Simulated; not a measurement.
## Reading a saddle point

A first-order saddle point of CH$_{5}$AlClN, closed shell, PBE0-D4/def2-TZVP, with one imaginary mode of 960i cm⁻¹:

```
9
angstrom
Al -0.8523 -0.0936 -0.7333
C 0.7217 0.6385 0.5464
N -0.5284 -1.6608 -0.2334
H 0.3806 -0.5865 0.4164
Cl -1.7414 1.5089 -1.7330
H 0.0879 1.3294 1.1095
H 1.2337 1.1717 -0.2602
H 1.5061 0.3130 1.2345
H -0.8078 -2.6208 -0.3470
```

Program: an electronic-structure code. Basis: def2-TZVPP and def2-QZVPP. Cores are frozen in the correlated methods. Extrapolation: Hartree–Fock as exp(−7.88 √X), correlation as X^−2.97.

Task: Which contacts change along the imaginary mode, and what lies on either side? (Judge from chemistry; the calculation decides.)

Result: The calculation gives: The step is CH₅AlClN ([CH3][Al]([NH2])[Cl]) → AlNHCl ([NH][Al][Cl]) + CH₄, with the molecules in contact on both sides. Shortening one way: C2–H4; lengthening the same way: Al1–C2, N3–H4.
| pair | one side (Å) | saddle (Å) | other side (Å) |
| --- | --- | --- | --- |
| C2–H4 | 3.50 | 1.28 | 1.10 |
| Al1–C2 | 1.94 | 2.16 | 2.57 |
| N3–H4 | 1.01 | 1.55 | 2.38 |

Task: Which side is lower, and how far does the saddle lie above each? (An estimate is asked for; the value comes from the calculation.)

Result: By the calculation: The side with Al1–C2, N3–H4 short is lower by 2.947 eV; the saddle lies 3.361 eV above it and 0.414 eV above the other (CCSD(T) at an estimated basis limit (MP2 extrapolated from triple and quadruple zeta, plus CCSD(T) − MP2 in triple zeta); electronic energies).

The T1 diagnostic stays at or below 0.020.

Labels in which every atom is bracketed show which atoms are joined, not bond orders.

For scale, one of the runs: CCSD(T)/def2-TZVPP, 216 basis functions, launched by `dft run in.yaml --threads 4 --pin off --events-out ev --progress --plain --max-ram 9574MiB`. Time: 45 s of wall clock on 4 CPU threads of an Arm Neoverse V2; the host was shared. Peak host memory: 3 GiB.
